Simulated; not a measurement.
Reactions of C₄H₄Si (`C#C[SiH2]C#C`).

Program: an electronic-structure code. Geometries: PBE0-D4/def2-TZVP. ΔE: electronic, gas phase. CBS: MP2 limit from def2 TZ/QZ plus the TZ coupled-cluster correction, frozen cores. This one scheme is used for every species. DFT in def2-TZVPP. B3LYP here is the variant with VWN-RPA as its local correlation; programs differ in this. For Ga outer-core shells are correlated without core-valence functions, which leaves a few kJ/mol of doubt a bond. Scalar relativity is left out up to krypton. Each species was taken in one conformer, which may not be the lowest.

| reaction | B3LYP-D4 (kcal/mol) | ωB97X-V (kcal/mol) |
| --- | --- | --- |
| `C#C[SiH2]C#C` + `O=CO` → `C#C[SiH2]C(=O)O` + acetylene | 12.0 | 11.9 |
| `C#C[SiH2]C#C` + `CC=N` → `C#C/N=C\C` + `C#C[SiH3]` | 14.4 | 16.5 |
| `C#C[SiH2]C#C` + `[AlH3]` → `C#C[SiH2][AlH2]` + acetylene | 7.3 | 7.1 |
| `C#C[SiH2]C#C` + `C=C=N` → `C#CN=C=C` + `C#C[SiH3]` | 20.2 | 22.4 |
| `C#C[SiH2]C#C` + H₂O → `C#CO` + `C#C[SiH3]` | 28.9 | 28.4 |
| `C#C[SiH2]C#C` + `[GaH3]` → `C#C[SiH2][GaH2]` + acetylene | 3.9 | 4.5 |
| `C#C[SiH2]C#C` + `NC[SiH3]` → `C#C[SiH2]CN` + `C#C[SiH3]` | -1.7 | -1.8 |

**Question.** Give the CCSD(T)/CBS values in the same order. (Best estimate.)

**Answer.** Computed: 12.3, 19.0, 7.4, 24.8, 33.7, 4.0, -1.6 kcal/mol.

Largest T1 diagnostic: 0.016, for `O=CO`.

Wall times of runs on species here (3 to 12 atoms): PBE0-D4/def2-TZVPP single point (17 runs), 0.2 to 6.5 s each; PBE0-D4/def2-TZVP vibrational analysis (16 runs), 0.8 s to 4.6 min each. They ran on 2 to 4 threads of various AMD EPYC, Arm Neoverse and Intel Xeon processors (where recorded). Some hosts were shared with other jobs. The program was a development build.
